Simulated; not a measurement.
Lr III, configuration [Hg] 5f14 6p5 7s1 6f1 (not the ground configuration). Calculated with a radial shooting solver on a logarithmic mesh with Libxc functionals: Dirac Kohn-Sham, Wu-Cohen GGA, spin-unpolarised, spherical densities, finite nucleus; open shells fill j = l - 1/2 first; Fermi nuclear charge, rms radius 5.95 fm (estimated from 0.836 A^(1/3) + 0.57 fm).

Normalised radial functions P(r) = r R(r) (large component), r in bohr:

r	6p3/2	5f5/2	7s1/2
0.001833	0.0056	0.0000	0.0524
0.002565	0.0101	0.0000	0.0585
0.003589	0.0178	0.0000	0.0618
0.004983	0.0303	0.0000	0.0597
0.006973	0.0506	0.0001	0.0485
0.009757	0.0807	0.0003	0.0248
0.01354	0.1193	0.0010	-0.0113
0.01895	0.1606	0.0031	-0.0552
0.02631	0.1820	0.0091	-0.0868
0.03682	0.1480	0.0257	-0.0775
0.05152	0.0247	0.0670	-0.0053
0.07152	-0.1529	0.1537	0.0935
0.1001	-0.2463	0.3092	0.1166
0.14	-0.0725	0.5030	-0.0185
0.1944	0.2572	0.5981	-0.1662
0.272	0.2852	0.3922	-0.0627
0.3777	-0.1790	-0.1665	0.1999
0.5285	-0.4975	-0.8197	0.1535
0.7395	-0.0294	-1.1100	-0.2358
1.027	0.7062	-0.9458	-0.3503
1.437	0.9505	-0.5810	0.0665
1.994	0.6464	-0.2706	0.5759
2.791	0.2435	-0.0870	0.6949
3.905	0.0467	-0.0173	0.4155
5.421	0.0040	-0.0019	0.1311
7.585	0.0001	-0.0001	0.0169
10.61	0.0000	0.0000	0.0007
14.73	0.0000	0.0000	0.0000

6p3/2: eigenvalue -49.527 eV, 4 radial nodes at r = 0.0541, 0.151, 0.340, 0.749 bohr, <r> = 1.54 bohr, 90 % of the charge inside 2.21 bohr. 5f5/2: eigenvalue -37.739 eV, 1 radial node at r = 0.347 bohr, <r> = 0.960 bohr, 90 % of the charge inside 1.51 bohr. 7s1/2: eigenvalue -22.169 eV, 6 radial nodes at r = 0.0124, 0.0525, 0.135, 0.294, 0.609, 1.38 bohr, <r> = 2.82 bohr, 90 % of the charge inside 4.01 bohr.

Timing: the calculation behind this took 0.3 s of wall time on one thread (processor not recorded).
